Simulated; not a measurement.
The numbers below are computed, except where a source is named.
Kinetic energies: the exact non-interacting value of the Kohn-Sham orbitals and orbital-free approximations, as 100 (|E| - |E exact|)/|E exact|, negative where the magnitude is too small. Species: Db5+ [Rn] 5f14; Sn3+ [Kr] 4d10 5s1; Bk4+ [Rn] 5f7; Hg [Hg]. Level of theory: non-relativistic Kohn-Sham, exchange-only B88, spin-polarised, spherical densities, point nucleus (a radial shooting solver on a logarithmic mesh with Libxc functionals). Every spin shell is full or empty, so the densities are truly spherical. Functionals are evaluated on that one density, not self-consistently.

| functional | Db5+ | Sn3+ | Bk4+ | Hg |
|---|---|---|---|---|
| exact (hartree) | 35121.4 | 6021.15 | 29097.2 | 18409.2 |
| Thomas-Fermi | -4.22 | -5.29 | -4.32 | -4.62 |
| TF + vW | +28.08 | +36.28 | +28.86 | +30.78 |
| TF + vW/5 | +2.24 | +3.02 | +2.31 | +2.46 |
| LC94 | +0.04 | +0.07 | +0.04 | +0.02 |
| Perdew 92 | -0.62 | -0.66 | -0.63 | -0.68 |
| Pearson | -0.75 | -0.92 | -0.77 | -0.84 |
| LKT | +14.38 | +19.20 | +14.82 | +15.90 |
| PG1 | +11.18 | +15.09 | +11.53 | +12.40 |
| Ernzerhof | -0.45 | -0.39 | -0.45 | -0.48 |

Timing: 4 timed runs behind this took 0.18 to 0.3 s of wall time each, on one thread (processor not recorded).
